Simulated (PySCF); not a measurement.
Geometries of 3 isomers of C4H4F2O, from PBE0-D3(BJ)/def2-SVP geometry optimisation, gas phase in PySCF. One conformer each, no zero-point energy, no frequencies.

Question: Which is lowest in electronic energy at this level?
A.
```xyz
11
angstrom
C     -1.621   -0.603   -0.152
O     -1.230    0.087    1.013
C      0.038    0.465    1.080
F      0.240    1.108    2.212
C      0.993    0.258    0.197
C      1.944    0.042   -0.670
F      2.226    0.866   -1.682
H     -2.690   -0.820   -0.043
H     -1.056   -1.544   -0.259
H     -1.451    0.015   -1.049
H      2.611   -0.830   -0.671
```
B.
```xyz
11
angstrom
C      1.729    0.608    0.616
C      1.334   -0.614    0.254
O      0.059   -1.052    0.104
C     -0.942   -0.243    0.540
C     -1.986    0.021   -0.243
F     -3.026    0.711    0.156
F     -2.118   -0.389   -1.476
H      2.795    0.816    0.707
H      1.026    1.421    0.808
H      2.034   -1.422    0.029
H     -0.900    0.147    1.560
```
C.
```xyz
11
angstrom
C      1.777    0.260   -0.379
O      0.679    1.130   -0.159
C     -0.482    0.529   -0.014
C     -1.769    0.543    0.196
F     -2.875    1.207    0.404
C     -1.187   -0.779    0.022
F     -0.995   -1.610    1.109
H      2.679    0.884   -0.365
H      1.695   -0.241   -1.356
H      1.839   -0.499    0.417
H     -1.343   -1.421   -0.862
```

Answer: B. That is `C=COC=C(F)F`, 11.3 kcal/mol below the next.

```json
{"SMILES": "C=COC=C(F)F", "atoms numbered as above": "[CH2:1]=[CH:2][O:3][CH:4]=[C:5]([F:6])[F:7]", "E (Eh)": "-428.89583", "relative (kcal/mol)": "0.0", "relative (kJ/mol)": "0.0", "dipole (D)": "1.36"}
{"SMILES": "COC(F)=C=CF", "atoms numbered as above": "[CH3:1][O:2][C:3]([F:4])=[C:5]=[CH:6][F:7]", "E (Eh)": "-428.87786", "relative (kcal/mol)": "11.3", "relative (kJ/mol)": "47.2", "dipole (D)": "2.60"}
{"SMILES": "COC1=C(F)[C@@H]1F", "atoms numbered as above": "[CH3:1][O:2][C:3]1=[C:4]([F:5])[C@@H:6]1[F:7]", "E (Eh)": "-428.85029", "relative (kcal/mol)": "28.6", "relative (kJ/mol)": "119.5", "dipole (D)": "2.84"}
```

As drawn, the lowest has two fluorines on one carbon, which the highest lacks; the highest has a three-membered ring, which the lowest lacks.

Cost: 3 timed runs behind this (PBE0-D3(BJ)/def2-SVP geometry optimisation; inputs of 11 atoms) took 46 to 85 s of wall time each, on one thread of Arm Neoverse V1 (where recorded). Some hosts were shared with other jobs, which can slow a run.
